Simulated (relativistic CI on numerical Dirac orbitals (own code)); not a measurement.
## Es⁴⁴⁺: computed level list

Calculated at this level of theory: Dirac-Coulomb-Breit CI, separate exchange-only KLI orbitals for each configuration, QED by a radiative potential, unscaled Slater integrals (own radial code, finite nucleus).

CI space (outside the closed core [Ar] 3d10): 4s²4p⁶4d¹⁰4f⁹, 4s²4p⁶4d⁹4f¹⁰, 4s²4p⁶4d¹⁰4f⁸5s, 4s²4p⁶4d⁸4f¹¹, 4s²4p⁵4d¹⁰4f¹⁰, 4s²4p⁶4d¹⁰4f⁷5s², 4s²4p⁶4d¹⁰4f⁸5p, 4s²4p⁶4d¹⁰4f⁸5d, 4s4p⁶4d¹⁰4f¹⁰, 4p⁶4d¹⁰4f¹¹, 4s4p⁵4d¹⁰4f¹¹, 4p⁶4d¹⁰4f⁹5s². Levels of other configurations are missing.

The lowest level is 4s²4p⁶4d¹⁰4f⁹ ⁴I°15/2, with 38 % of that term; Hund's rules for 4s²4p⁶4d¹⁰4f⁹ give ⁶H° with J = 15/2, of which the calculation keeps J, while another term leads.

```tsv
No.	Configuration	Term	J	E (eV)	%	Next component (%)	jj configuration (%)
1	4s²4p⁶4d¹⁰4f⁹	⁴I°	15/2	0.0000	38	35 ⁶H°	4f7/2^3 (92)
2	4s²4p⁶4d¹⁰4f⁹	⁴F°	9/2	4.0861	37	21 ²G°	4f7/2^3 (94)
3	4s²4p⁶4d¹⁰4f⁹	⁴G°	11/2	5.6342	41	19 ²H°	4f7/2^3 (89)
4	4s²4p⁶4d¹⁰4f⁹	²P°	3/2	7.6404	27	26 ⁴D°	4f7/2^3 (95)
5	4s²4p⁶4d¹⁰4f⁹	²D°	5/2	12.7617	28	22 ²F°	4f7/2^3 (87)
6	4s²4p⁶4d¹⁰4f⁹	²F°	7/2	14.4848	30	21 ⁴D°	4f7/2^3 (75)
7	4s²4p⁶4d¹⁰4f⁹	⁶H°	13/2	16.7007	59	28 ⁴I°	4f5/2^5 4f7/2^4 (92)
8	4s²4p⁶4d¹⁰4f⁹	⁶H°	15/2	18.4928	39	22 ²L°	4f5/2^5 4f7/2^4 (89)
9	4s²4p⁶4d¹⁰4f⁹	⁶F°	11/2	19.6041	42	27 ⁴G°	4f5/2^5 4f7/2^4 (91)
10	4s²4p⁶4d¹⁰4f⁹	⁴F°	7/2	20.3104	33	24 ⁴G°	4f5/2^5 4f7/2^4 (95)
11	4s²4p⁶4d¹⁰4f⁹	⁶F°	9/2	20.6598	27	25 ⁴G°	4f5/2^5 4f7/2^4 (91)
12	4s²4p⁶4d¹⁰4f⁹	⁴K°	17/2	22.3529	47	24 ⁴L°	4f5/2^5 4f7/2^4 (99)
13	4s²4p⁶4d¹⁰4f⁹	⁴D°	1/2	22.6298	52	25 ⁶F°	4f5/2^5 4f7/2^4 (96)
14	4s²4p⁶4d¹⁰4f⁹	⁴D°	5/2	23.2320	41	30 ⁶F°	4f5/2^5 4f7/2^4 (92)
15	4s²4p⁶4d¹⁰4f⁹	⁴M°	21/2	23.2484	57	36 ²N°	4f5/2^5 4f7/2^4 (97)
16	4s²4p⁶4d¹⁰4f⁹	⁴L°	19/2	23.4827	50	26 ²M°	4f5/2^5 4f7/2^4 (98)
17	4s²4p⁶4d¹⁰4f⁹	⁴H°	13/2	25.6810	32	19 ²I°	4f5/2^5 4f7/2^4 (95)
18	4s²4p⁶4d¹⁰4f⁹	²I°	11/2	26.1839	24	21 ⁴G°	4f5/2^5 4f7/2^4 (87)
19	4s²4p⁶4d¹⁰4f⁹	²H°	9/2	26.4093	26	19 ⁴F°	4f5/2^5 4f7/2^4 (89)
20	4s²4p⁶4d¹⁰4f⁹	⁴G°	5/2	26.4964	25	20 ⁴P°	4f5/2^5 4f7/2^4 (87)
21	4s²4p⁶4d¹⁰4f⁹	⁴P°	3/2	27.4775	32	18 ²D°	4f5/2^5 4f7/2^4 (95)
22	4s²4p⁶4d¹⁰4f⁹	²K°	15/2	28.1993	40	21 ⁴I°	4f5/2^5 4f7/2^4 (96)
23	4s²4p⁶4d¹⁰4f⁹	⁶P°	7/2	28.5559	27	22 ⁴D°	4f5/2^5 4f7/2^4 (81)
24	4s²4p⁶4d¹⁰4f⁹	²H°	9/2	28.8797	36	28 ²G°	4f5/2^5 4f7/2^4 (95)
25	4s²4p⁶4d¹⁰4f⁹	²D°	3/2	29.6826	36	35 ⁴F°	4f5/2^5 4f7/2^4 (92)
26	4s²4p⁶4d¹⁰4f⁹	²F°	5/2	29.9393	32	23 ⁴F°	4f5/2^5 4f7/2^4 (94)
27	4s²4p⁶4d¹⁰4f⁹	⁴G°	7/2	30.1567	31	19 ²F°	4f5/2^5 4f7/2^4 (90)
28	4s²4p⁶4d¹⁰4f⁹	²H°	11/2	30.7372	28	21 ⁴I°	4f5/2^5 4f7/2^4 (83)
29	4s²4p⁶4d¹⁰4f⁹	²I°	13/2	31.9530	43	19 ²K°	4f5/2^5 4f7/2^4 (94)
30	4s²4p⁶4d¹⁰4f⁹	²L°	17/2	34.6358	43	19 ⁴K°	4f5/2^5 4f7/2^4 (81)
```

Energies count from the lowest computed level; ° marks odd parity. Filled j subshells are mostly left out of the jj labels.

The mean weight of the leading LS term, summed over parents, in these 30 levels is 37 %, and that of the leading jj configuration (from the same eigenvectors) 91 %, so jj coupling describes them better and the LS labels are nominal.

At this charge energies of transitions that change n are usually good to better than 1 %, and those within a shell (Δn = 0) to a few per cent.

LS names give the leading component of a level, which can be under half, so a name can repeat, a term be missing and a line seem to break the LS rules.

Timing: the run behind this took 15 s of wall time on one thread (processor not recorded).
